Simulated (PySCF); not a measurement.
Isomers of C8H11PSi.

All values: PBE0/pcSseg-1 (PySCF) at GFN2-xTB geometries, gas phase, one conformer each.

**Question.** Rank by dipole moment, lowest first.
A. `[CH3:1][c:2]1[cH:3][cH:4][c:5](/[P:6]=[CH:7]\[SiH3:8])[cH:9][cH:10]1` with C4–C5–P6–C7 62°
B. `[SiH3:1][c:2]1[cH:3][p:4][cH:5][cH:6][c:7]1[CH:8]1[CH2:9][CH2:10]1` with C6–C7–C8–C9 -35°
C. `[SiH3:1][P:2]1[CH2:3][c:4]2[cH:5][cH:6][cH:7][cH:8][c:9]2[CH2:10]1` with Si1–P2–C3–C4 -73°, P2–C3–C4–C5 161°, C8–C9–C10–P2 -161°, Si1–P2–C10–C9 73°
D. `[SiH3:1][c:2]1[cH:3][cH:4][p:5][c:6]([CH:7]2[CH2:8][CH2:9]2)[cH:10]1` with P5–C6–C7–C8 34°
E. `[SiH3:1][c:2]1[cH:3][cH:4][c:5]([CH:6]2[CH2:7][CH2:8]2)[p:9][cH:10]1` with C4–C5–C6–C7 -145°

**Answer.** D (0.94 D), C (1.24 D), E (1.51 D), A (1.84 D), B (2.15 D).

**Question.** Rank by HOMO–LUMO gap, highest first.
A. `[SiH3:1][P:2]1[CH2:3][c:4]2[cH:5][cH:6][cH:7][cH:8][c:9]2[CH2:10]1` with Si1–P2–C3–C4 -73°, P2–C3–C4–C5 161°, C8–C9–C10–P2 -161°, Si1–P2–C10–C9 73°
B. `[SiH3:1][c:2]1[cH:3][p:4][cH:5][cH:6][c:7]1[CH:8]1[CH2:9][CH2:10]1` with C6–C7–C8–C9 -35°
C. `[CH3:1][c:2]1[cH:3][cH:4][c:5](/[P:6]=[CH:7]\[SiH3:8])[cH:9][cH:10]1` with C4–C5–P6–C7 62°
D. `[SiH3:1][c:2]1[cH:3][cH:4][p:5][c:6]([CH:7]2[CH2:8][CH2:9]2)[cH:10]1` with P5–C6–C7–C8 34°
E. `[SiH3:1][c:2]1[cH:3][cH:4][c:5]([CH:6]2[CH2:7][CH2:8]2)[p:9][cH:10]1` with C4–C5–C6–C7 -145°

**Answer.** A (6.39 eV), B (5.41 eV), E (5.25 eV), D (5.10 eV), C (4.92 eV).

All values together:

```csv
SMILES,μ (D),HOMO (eV),LUMO (eV),lowest IAO charge (e),highest IAO charge (e),lowest Hirshfeld charge (e),highest Hirshfeld charge (e)
[SiH3]c1ccpc(C2CC2)c1,0.94,-6.80,-1.70,-0.368 (C),+0.605 (Si),-0.106 (C),+0.314 (Si)
[SiH3]P1Cc2ccccc2C1,1.24,-6.76,-0.36,-0.440 (C),+0.389 (Si),-0.113 (C),+0.238 (Si)
Cc1ccc(/P=C\[SiH3])cc1,1.84,-6.87,-1.94,-0.686 (C),+0.594 (Si),-0.199 (C),+0.292 (Si)
[SiH3]c1ccc(C2CC2)pc1,1.51,-6.79,-1.54,-0.358 (C),+0.604 (Si),-0.105 (C),+0.312 (Si)
[SiH3]c1cpccc1C1CC1,2.15,-6.94,-1.53,-0.370 (C),+0.596 (Si),-0.107 (C),+0.307 (Si)
```

Conformers: `[SiH3:1][c:2]1[cH:3][cH:4][p:5][c:6]([CH:7]2[CH2:8][CH2:9]2)[cH:10]1` with P5–C6–C7–C8 34°; `[SiH3:1][P:2]1[CH2:3][c:4]2[cH:5][cH:6][cH:7][cH:8][c:9]2[CH2:10]1` with Si1–P2–C3–C4 -73°, P2–C3–C4–C5 161°, C8–C9–C10–P2 -161°, Si1–P2–C10–C9 73°; `[CH3:1][c:2]1[cH:3][cH:4][c:5](/[P:6]=[CH:7]\[SiH3:8])[cH:9][cH:10]1` with C4–C5–P6–C7 62°; `[SiH3:1][c:2]1[cH:3][cH:4][c:5]([CH:6]2[CH2:7][CH2:8]2)[p:9][cH:10]1` with C4–C5–C6–C7 -145°; `[SiH3:1][c:2]1[cH:3][p:4][cH:5][cH:6][c:7]1[CH:8]1[CH2:9][CH2:10]1` with C6–C7–C8–C9 -35°.

Run times: 5 timed runs behind this (PBE0/pcSseg-1 NMR shielding; inputs of 21 atoms) took 49 s to 2.7 min of wall time each (median 74 s), on one thread of Arm Neoverse N1 or Arm Neoverse V2 (where recorded). Some hosts were shared with other jobs, which can slow a run.
